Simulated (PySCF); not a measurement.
**Substituent chemical shifts**

Parent skeleton `[N:1]#[C:2][SiH:3]1[SiH2:4][CH2:5][SiH2:6]1`; one hydrogen on atom 3 is replaced by X. Hydrogens on one atom are averaged.

Method: shieldings: GIAO PBE0/pcSseg-1, geometry from GFN2-xTB, in PySCF 2.14.0 with density-fitted response routines (no relativistic terms, gas phase, a single conformation, averaged over atoms made equivalent by symmetry, fast rotation or ring inversion).

Scale: NH3 for 15N; 13C and 29Si and 1H against TMS (reference shieldings calculated alike).

Parent (X = H): N1 378.8, C2 122.0, Si3 -67.7, Si4/Si6 -48.7, C5 -7.2, H(Si4)/H(Si6) 4.86, H(C5) 0.90 ppm. Effects are Δδ = δ(X) − δ(H), positive for deshielding.

(1) Order these by the shift of Si3, most shielded first.
A. X = CHCl2
B. X = COOH
C. X = allyl
D. X = NHCOCH3
E. X = CF3
F. X = propynyl

(2) Order these by the shift of N1, most shielded first.
A. X = allyl
B. X = CF3
C. X = COOH
D. X = NHCH3

(3) Order these by the shift of C5, most shielded first.
A. X = NHCH3
B. X = allyl
C. X = CF3

Answers

(1) F (+11.8 ppm), B (+21.5 ppm), D (+36.7 ppm), C (+41.2 ppm), E (+42.8 ppm), A (+60.0 ppm).

(2) D (-9.8 ppm), A (-4.7 ppm), C (-1.7 ppm), B (+2.1 ppm).

(3) A (-7.6 ppm), B (-2.9 ppm), C (-0.7 ppm).

Experimental scales use liquid or dissolved standards, which lie at an offset from isolated NH3 (liquid NH3: subtract about 20 ppm). Unscaled 15N shifts of sp2 nitrogen come out 20 to 40 ppm too high even then.

Time and hardware: 10 timed runs behind this (PBE0/pcSseg-1 NMR shielding; inputs of 13 to 20 atoms) needed 33 to 63 s of wall time each (median 50 s), on one thread of various Arm Neoverse processors. The hosts were shared, so the times are rough.
